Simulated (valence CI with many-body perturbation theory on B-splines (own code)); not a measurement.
## Th⁴⁸⁺: E2, M1 decay

Computed by relativistic CI+MBPT: six valence electrons over a frozen Dirac-Fock core [Kr], a basis of 7 s, 7 p, 8 d, 6 f, 4 g, 1 h functions for each j, with the one-electron correlation potential Σ1 (screened to all orders), the two-electron term Σ2, the three-electron term Σ3, Breit, model QED; selected single and double excitations, second order for the rest, scaled by the run's own slope (own B-spline code, finite nucleus).

The last digits are not significant, and no measured levels were compared; by estimate large intervals hold to a few tenths of a per cent, small ones and those within an open d or f shell to about a per cent. Among the levels kept, up to 660 cm⁻¹ of a level comes from second order outside the variational space, and about a tenth of that is noise between levels of different J, which matters for small intervals. The list stops below the first excitations out of the core. Only levels of the ground parity were solved; by the run's estimate the other parity begins above the list, which can be wrong where configurations are misplaced.

Lines 1 to 50 of 108 in falling wavelength, among levels below 1431300 cm⁻¹, chosen from the decays that carry over 1 % of a level's rate. Wavelengths and rates use the calculated energies. Electric multipoles are in the length gauge with retardation, E1 and E2 with the static RPA response of the core. M1 uses the relativistic operator with retardation. S is in atomic units (e²a₀⁴ for E2 and M2, e²a₀⁶ for E3), for M1 in squared Bohr magnetons. Weak lines are less certain than strong ones. Lines between different terms over intervals too small for the method are left out, as are lines whose strength nearly cancels. The highest levels of a list are the least certain.

Levels are named by their leading jj configuration (3d3/2^4 stands for four electrons in 3d with j = 3/2), which in mixed levels can hold well under half, so a name can repeat and another be missing. Letters in brackets count levels of one name in rising energy.

```tsv
λ vac (nm)	Upper	Lower	Type	A (s⁻¹)	S (a.u.)
326.3	(4d3/2^4 4d5/2^2) J=2	(4d3/2^4 4d5/2^2) J=4	E2	7.34e-03	1.21e-02
173.2	(4d3/2^3 4d5/2^3) J=4 [b]	(4d3/2^3 4d5/2^3) J=3 [b]	M1	3.58e+02	6.21e-01
167.4	(4d3/2^3 4d5/2^3) J=2 [b]	(4d3/2^3 4d5/2^3) J=3 [b]	M1	1.16e+03	1.01e+00
128.3	(4d3/2^4 4d5/2^2) J=0	(4d3/2^4 4d5/2^2) J=2	E2	2.95e+00	9.15e-03
119.0	(4d3/2^3 4d5/2^3) J=0	(4d3/2^3 4d5/2^3) J=1 [a]	M1	7.15e+03	4.47e-01
109.8	(4d3/2^3 4d5/2^3) J=4 [b]	(4d3/2^3 4d5/2^3) J=5	M1	8.14e+02	3.59e-01
79.46	(4d3/2^3 4d5/2^3) J=4 [b]	(4d3/2^3 4d5/2^3) J=4 [a]	M1	2.35e+03	3.94e-01
75.44	(4d3/2^3 4d5/2^3) J=2 [b]	(4d3/2^3 4d5/2^3) J=3 [a]	M1	5.20e+03	4.14e-01
45.00	(4d3/2^2 4d5/2^4) J=0 [b]	(4d3/2^2 4d5/2^4) J=1	M1	2.74e+04	9.26e-02
36.89	(4d3/2^2 4d5/2^4) J=2 [a]	(4d3/2^3 4d5/2^3) J=1 [b]	M1	3.35e+04	3.12e-01
35.41	(4d3/2^2 4d5/2^4) J=0 [a]	(4d3/2^3 4d5/2^3) J=1 [b]	M1	8.79e+04	1.45e-01
35.08	(4d3/2^3 4d5/2^3) J=1 [a]	(4d3/2^4 4d5/2^2) J=0	M1	1.84e+05	8.83e-01
34.02	(4d3/2^2 4d5/2^4) J=4 [a]	(4d3/2^3 4d5/2^3) J=4 [b]	M1	3.22e+04	4.23e-01
33.53	(4d3/2^2 4d5/2^4) J=3 [a]	(4d3/2^3 4d5/2^3) J=3 [c]	M1	2.84e+04	2.77e-01
33.21	(4d3/2^2 4d5/2^4) J=3 [a]	(4d3/2^3 4d5/2^3) J=2 [b]	M1	6.12e+04	5.82e-01
31.93	(4d3/2^2 4d5/2^4) J=5	(4d3/2^3 4d5/2^3) J=4 [b]	M1	1.71e+05	2.27e+00
30.78	(4d3/2^2 4d5/2^4) J=2 [a]	(4d3/2^3 4d5/2^3) J=3 [b]	M1	3.06e+04	1.66e-01
29.76	(4d3/2^2 4d5/2^4) J=3 [b]	(4d3/2^3 4d5/2^3) J=2 [b]	M1	5.10e+04	3.49e-01
29.58	(4d3/2^2 4d5/2^4) J=3 [b]	(4d3/2^3 4d5/2^3) J=4 [b]	M1	2.91e+05	1.95e+00
29.45	(4d3/2^2 4d5/2^4) J=1	(4d3/2^3 4d5/2^3) J=2 [b]	M1	2.52e+05	7.15e-01
29.14	(4d3/2^3 4d5/2^3) J=3 [a]	(4d3/2^4 4d5/2^2) J=2	M1	3.50e+05	2.25e+00
28.95	(4d3/2^2 4d5/2^4) J=1	(4d3/2^3 4d5/2^3) J=1 [b]	M1	2.67e+05	7.21e-01
28.52	(4d3/2 4d5/2^5) J=3	(4d3/2^2 4d5/2^4) J=4 [c]	M1	2.95e+05	1.77e+00
28.49	(4d3/2^2 4d5/2^4) J=4 [b]	(4d3/2^3 4d5/2^3) J=3 [c]	M1	5.03e+04	3.88e-01
28.43	(4d3/2^2 4d5/2^4) J=4 [a]	(4d3/2^3 4d5/2^3) J=3 [b]	M1	8.19e+04	6.28e-01
28.10	(4d3/2^2 4d5/2^4) J=4 [b]	(4d3/2^3 4d5/2^3) J=4 [b]	M1	1.37e+04	1.01e-01
28.01	(4d3/2^2 4d5/2^4) J=2 [b]	(4d3/2^3 4d5/2^3) J=2 [b]	M1	3.92e+04	1.60e-01
27.71	(4d3/2^2 4d5/2^4) J=3 [a]	(4d3/2^3 4d5/2^3) J=3 [b]	M1	1.05e+05	5.80e-01
27.69	(4d3/2 4d5/2^5) J=2	(4d3/2^2 4d5/2^4) J=2 [c]	M1	1.88e+05	7.41e-01
27.56	(4d3/2^2 4d5/2^4) J=2 [b]	(4d3/2^3 4d5/2^3) J=1 [b]	M1	1.98e+04	7.67e-02
27.54	(4d3/2^3 4d5/2^3) J=1 [a]	(4d3/2^4 4d5/2^2) J=2	M1	1.34e+06	3.11e+00
27.17	(4d3/2^2 4d5/2^4) J=3 [a]	(4d3/2^3 4d5/2^3) J=2 [a]	M1	2.84e+05	1.48e+00
27.15	(4d3/2^2 4d5/2^4) J=1	(4d3/2^3 4d5/2^3) J=0	M1	3.37e+05	7.50e-01
27.03	(4d3/2 4d5/2^5) J=3	(4d3/2^2 4d5/2^4) J=2 [c]	M1	4.77e+05	2.44e+00
26.75	(4d3/2^3 4d5/2^3) J=3 [a]	(4d3/2^4 4d5/2^2) J=4	M1	9.74e+05	4.84e+00
26.46	(4d3/2^2 4d5/2^4) J=2 [a]	(4d3/2^3 4d5/2^3) J=1 [a]	M1	6.42e+05	2.20e+00
26.42	(4d3/2^3 4d5/2^3) J=4 [a]	(4d3/2^4 4d5/2^2) J=4	M1	1.18e+06	7.24e+00
25.97	(4d3/2^2 4d5/2^4) J=4 [a]	(4d3/2^3 4d5/2^3) J=5	M1	3.08e+05	1.80e+00
25.69	(4d3/2^2 4d5/2^4) J=0 [a]	(4d3/2^3 4d5/2^3) J=1 [a]	M1	3.00e+06	1.89e+00
25.52	(4d3/2^3 4d5/2^3) J=1 [b]	(4d3/2^4 4d5/2^2) J=0	M1	5.28e+05	9.76e-01
25.27	(4d3/2^2 4d5/2^4) J=3 [b]	(4d3/2^3 4d5/2^3) J=3 [b]	M1	5.70e+05	2.39e+00
25.14	(4d3/2^2 4d5/2^4) J=2 [a]	(4d3/2^3 4d5/2^3) J=3 [a]	M1	2.05e+06	6.05e+00
24.91	(4d3/2^2 4d5/2^4) J=5	(4d3/2^3 4d5/2^3) J=6	M1	6.82e+05	4.30e+00
24.87	(4d3/2^2 4d5/2^4) J=2 [c]	(4d3/2^3 4d5/2^3) J=3 [c]	M1	5.83e+05	1.66e+00
24.81	(4d3/2^2 4d5/2^4) J=3 [b]	(4d3/2^3 4d5/2^3) J=2 [a]	M1	3.78e+05	1.50e+00
24.73	(4d3/2^2 4d5/2^4) J=5	(4d3/2^3 4d5/2^3) J=5	M1	3.49e+05	2.15e+00
24.70	(4d3/2^2 4d5/2^4) J=2 [c]	(4d3/2^3 4d5/2^3) J=2 [b]	M1	6.66e+05	1.86e+00
24.59	(4d3/2^2 4d5/2^4) J=1	(4d3/2^3 4d5/2^3) J=2 [a]	M1	2.44e+05	4.03e-01
24.47	(4d3/2^3 4d5/2^3) J=2 [a]	(4d3/2^4 4d5/2^2) J=2	M1	7.67e+05	2.08e+00
24.45	(4d3/2 4d5/2^5) J=2	(4d3/2^2 4d5/2^4) J=2 [b]	M1	4.44e+05	1.20e+00
```

The run behind this took 20 min of wall time on one thread of Intel Xeon at 2.3 GHz. The host was shared with other jobs.
